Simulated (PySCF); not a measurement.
Screening by computed properties: pick the candidate that meets the target.

All species are isolated and taken at one optimised geometry, non-relativistic unless stated; the electronic structure was computed with PySCF and density fitting.

Dipoles, sizes and rotational constants follow the conformer. The torsions of the flexible species, by atom-mapped SMILES:
- `[CH3:1][c:2]1[cH:3][c:4]([S:5][SiH3:6])[cH:7][n:8][n:9]1`: C3–C4–S5–Si6 -178°
- `[H]/[N:7]=[CH:6]\[C:4]([C:2](=[CH2:1])[F:3])=[CH2:5]`: C1–C2–C4–C5 -153°, C2–C4–C6–N7 23°
- `[CH2:1]=[C:2]([CH3:3])[C@@H:4](/[CH:5]=[N:6]/[CH3:7])[NH:8][CH:9]=[O:10]`: C1–C2–C4–C5 -49°, C2–C4–C5–N6 114°, C2–C4–N8–C9 82°, C4–N8–C9–O10 -2°
- `[CH3:1][CH:2]([CH3:3])[S:4][Si@H:5]([OH:6])[C:7]#[C:8][SiH3:9]`: C1–C2–S4–Si5 -154°, C2–S4–Si5–O6 173°, H–O6–Si5–S4 -34°

(1) Wanted: HOMO energy above -6.7 eV (PBE0/pcSseg-1) and smallest rotational constant below 1 GHz (GFN2-xTB), at GFN2-xTB geometries. Which candidate meets both?
A. `[H]/N=C\C(C(=C)F)=C`
B. `C=C(C)[C@@H](/C=N/C)NC=O`
C. `Cc1cc(S[SiH3])cnn1`
D. `CC(C)S[Si@H](O)C#C[SiH3]`

(2) Wanted: HOMO–LUMO gap between 5.4 eV and 5.8 eV (PBE0/pcSseg-1) and dipole moment below 3.7 D (PBE0/pcSseg-1), at GFN2-xTB geometries. Which candidate meets both?
A. `[H]/N=C\C(C(=C)F)=C`
B. `CC(C)S[Si@H](O)C#C[SiH3]`
C. `C=C(C)[C@@H](/C=N/C)NC=O`
D. `Cc1cc(S[SiH3])cnn1`

Answers

(1) C. Computed values:
| species | HOMO energy | smallest rotational constant |
| --- | --- | --- |
| [H]/N=C\C(C(=C)F)=C | -7.37 eV | 1.581 GHz |
| C=C(C)[C@@H](/C=N/C)NC=O | -7.06 eV | 0.696 GHz |
| CC(C)S[Si@H](O)C#C[SiH3] | -6.89 eV | 0.414 GHz |
| Cc1cc(S[SiH3])cnn1 | -6.61 eV | 0.538 GHz |

(2) A. Computed values:
```
                 species  HOMO–LUMO gap  dipole moment
      Cc1cc(S[SiH3])cnn1        5.21 eV         3.35 D
     [H]/N=C\C(C(=C)F)=C        5.60 eV         1.41 D
CC(C)S[Si@H](O)C#C[SiH3]        5.94 eV         2.06 D
C=C(C)[C@@H](/C=N/C)NC=O        6.74 eV         4.02 D
```

Timing: 4 timed runs behind this (PBE0/pcSseg-1 NMR shielding; inputs of 13 to 22 atoms) needed 16 s to 2 min of wall time each, on one thread of Arm Neoverse N1 (where recorded). Some hosts were shared, so the times are rough.
